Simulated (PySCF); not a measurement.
Orbital gap (eV) of eight silicon and germanium compounds: PBE beside PBE0, computed with PySCF for isolated molecules in the bases named; differences from unrounded values. The eight are the first of their class met in an unordered collection, after screening for sound electronic states; none was chosen by its value. Each molecule has one DFT geometry for both levels.

| molecule | basis | PBE0 | PBE | difference |
|---|---|---|---|---|
| C₂H₅ClF₂Si, SMILES C(F)(F)([SiH2]Cl)C | def2-TZVP | 8.45 | 6.05 | -2.39 |
| C₃H₄F₂Si, SMILES C#CC(F)(F)[SiH3] | def2-TZVP | 8.00 | 5.76 | -2.25 |
| CH9ClOSi3, SMILES CO[Si@H]([SiH3])[SiH2]Cl | def2-TZVP | 6.26 | 4.23 | -2.04 |
| Cl₂H₅NSi₂, SMILES Cl[SiH]([SiH2]N)Cl | def2-TZVP | 6.56 | 4.47 | -2.09 |
| Si(AsH2)(F)(OH)2 (AsFH4O2Si), SMILES O[Si](O)(F)[AsH2] | def2-TZVP | 7.98 | 6.00 | -1.99 |
| C₅H₁₂Si, SMILES CCC/C=C\[SiH3] | def2-TZVP | 6.85 | 4.82 | -2.04 |
| C2H11NSi3, SMILES [SiH3][C@@H]1[SiH2]CN1[SiH3] | def2-TZVP | 6.13 | 4.04 | -2.09 |
| C₄H₅FSi, SMILES C#C/C(F)=C/[SiH3] | def2-TZVP | 5.82 | 3.88 | -1.94 |

PBE lies below PBE0 in 8 and above it in 0 of the eight; the mean signed difference is -2.10 and the largest -2.39 eV.
